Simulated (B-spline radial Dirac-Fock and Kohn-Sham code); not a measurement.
## Relativistic shifts of the levels of At⁶⁷⁺

System: At⁶⁷⁺ in the configuration [Ne] 3s2 3p6.

Both columns are ΔSCF binding energies of the configuration average from a radial B-spline solver: non-relativistic Hartree-Fock with a point nucleus, and Dirac-Fock with a finite nucleus and the Coulomb interaction alone, averaged over the two j levels with weights 2j+1.

```csv
shell,Hartree-Fock (eV),Dirac-Fock (eV),shift (eV),shift (%)
1s,91124.1,101840.8,+10716.67,+11.76
2s,19902.3,22942.4,+3040.17,+15.28
2p,19408.2,20516.0,+1107.78,+5.71
3s,8079.7,9005.7,+926.00,+11.46
3p,7866.4,8273.5,+407.17,+5.18
```

Relativity binds 1s, 2s, 2p, 3s, 3p more strongly, among those listed most of all 2s in relative terms.

Values without a named source are computed, but for edge energies of neutral atoms, which are taken from tables.
